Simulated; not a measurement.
Species: Mt. Configuration: [Rn] 5f14 6d7 7s1 7p1 (a chosen configuration; the ground configuration is not known). Calculated with a radial shooting solver on a logarithmic mesh with Libxc functionals: Dirac Kohn-Sham, SOGGA, spin-unpolarised, spherical densities, point nucleus; open shells fill j = l - 1/2 first.

Normalised radial functions P(r) = r R(r) (large component), r in bohr:

r	5f5/2	6d3/2
0.0007646	0.0000	0.0000
0.00107	0.0000	0.0001
0.001497	0.0000	0.0002
0.002095	0.0000	0.0003
0.002908	0.0000	0.0007
0.00407	0.0000	0.0014
0.005695	0.0001	0.0029
0.007969	0.0003	0.0062
0.01115	0.0008	0.0130
0.0156	0.0026	0.0266
0.02184	0.0079	0.0521
0.03056	0.0226	0.0940
0.04276	0.0605	0.1495
0.05983	0.1469	0.1928
0.08372	0.3106	0.1654
0.1162	0.5355	0.0182
0.1626	0.7084	-0.1973
0.2276	0.5705	-0.2455
0.3185	-0.0387	0.0382
0.4457	-0.8473	0.3686
0.6236	-1.2623	0.2446
0.8727	-1.0555	-0.3025
1.221	-0.5772	-0.7478
1.709	-0.2109	-0.7884
2.391	-0.0495	-0.5502
3.319	-0.0071	-0.2819
4.645	-0.0005	-0.1001
6.5	0.0000	-0.0233
9.096	0.0000	-0.0030
12.73	0.0000	-0.0002
17.81	0.0000	0.0000

5f5/2: eigenvalue -52.479 eV, 1 radial node at r = 0.313 bohr, <r> = 0.769 bohr, 90 % of the charge inside 1.17 bohr. 6d3/2: eigenvalue -8.053 eV, 3 radial nodes at r = 0.120, 0.308, 0.735 bohr, <r> = 1.88 bohr, 90 % of the charge inside 2.88 bohr.

Timing: the calculation behind this needed 0.24 s (wall time) on one thread of Arm Neoverse V2. The host was shared with other jobs, which can slow a run.
